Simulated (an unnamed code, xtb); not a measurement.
Ligand exchange: HBr + C4H4ClN → HCl + C4H4BrN

Species: HBr (hydrogen bromide), singlet; C4H4ClN `Clc1ccc[nH]1`, singlet; HCl, singlet; C4H4BrN `Brc1ccc[nH]1`, singlet. The partners trade Br for Cl: H–Br and C–Cl bonds give way to H–Cl and C–Br.

Shapes, held fixed at every level: PBE0-D4/def2-TZVP. Programs: unnamed code, xtb 6.7.1. The zero-point and thermal change to 298 K, harmonic and unscaled (PBE0-D4/def2-TZVP), is +1.1 kJ/mol.

(1) Estimate ΔH(298 K) of this reaction.

Results:

(1) The highest level, CCSD(T)/def2-TZVPP, gives ΔH(298 K) = -7.7 kJ/mol; the levels span -7.7 to +15.8. They disagree on the sign: 3 of 9 are positive. The column of differences is taken from that level and isn't an error. No measured value is set beside it here. Relativity is left out for Br. Outer-core shells of Br are correlated, in sets that cover them unevenly. CCSD(T)/def2-TZVPP lies outside the range of all other levels here, so it shouldn't be taken on trust. Core time is wall time times threads, on shared x86 and Arm servers, and rough.

| level | kind | ΔH(298 K) (kJ/mol) | less CCSD(T)/def2-TZVPP | core time (sum over the molecules) |
| --- | --- | --- | --- | --- |
| GFN1-xTB | semi-empirical | +15.8 | +23.5 | – |
| HF/def2-SVP | Hartree–Fock | +1.4 | +9.1 | – |
| PBE-D4/def2-TZVPP | GGA | -1.9 | +5.8 | 17 s |
| r2SCAN-D4/def2-TZVPP | meta-GGA | -1.4 | +6.3 | 36 s |
| PBE0-D4/def2-TZVPP | global hybrid | -1.9 | +5.8 | 25 s |
| wB97M-V/def2-TZVPP | range-separated hybrid | -2.5 | +5.2 | 79 s |
| wB97X-V/def2-TZVPP | range-separated hybrid | -2.2 | +5.5 | 50 s |
| CCSD(T)/def2-SVP | coupled cluster or CI | +2.2 | +9.9 | 44 s |
| CCSD(T)/def2-TZVPP | coupled cluster or CI | -7.7 | 0.0 | 19 min |

Time and hardware: 45 timed runs behind this, on 1 to 4 threads of various AMD EPYC, Arm Neoverse and Intel Xeon processors (where recorded). Of these: CCSD(T)/def2-TZVPP single point in the unnamed code (4 runs, 2 to 10 atoms), 0.25 s to 3.1 min each on 2 to 4 threads. Each time covers all that its run computed. Some hosts were shared with other jobs. The unnamed code was a development build.
